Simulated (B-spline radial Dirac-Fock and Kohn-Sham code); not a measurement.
ΔSCF core binding energies without Breit or QED terms, calculated with a radial B-spline solver.

A sound run for the free actinium atom in the configuration [Rn] 6d1 7s2: The ground state converged in 11 iterations, with total energy -25762.25167 Ha, virial ratio 1.83176 and highest orbital energy -4.69 eV. ΔSCF binding energies: K (1s) 107414.1 eV, L3 (2p3/2) 15929.2 eV, M5 (3d5/2) 3233.0 eV.

A second run, with one unsound setting: The ground state had not converged after 2 iterations, with total energy -25762.09071 Ha, virial ratio 1.83336 and highest orbital energy -2.91 eV. ΔSCF binding energies: K (1s) 107438.0 eV, L3 (2p3/2) 15949.5 eV, M5 (3d5/2) 3247.4 eV (not all states converged, so these are not final).

```
iter   energy (Ha)        error
   1   -25760.45220057  3.10e+00
   2   -25762.09071000  1.44e-01
```

Task: Which fault fits the second run best?
A. spline order too low
B. mesh too coarse
C. box too small
D. too few iterations

Result: D. The input had maxit = 2: maxit ends the run before self-consistency.
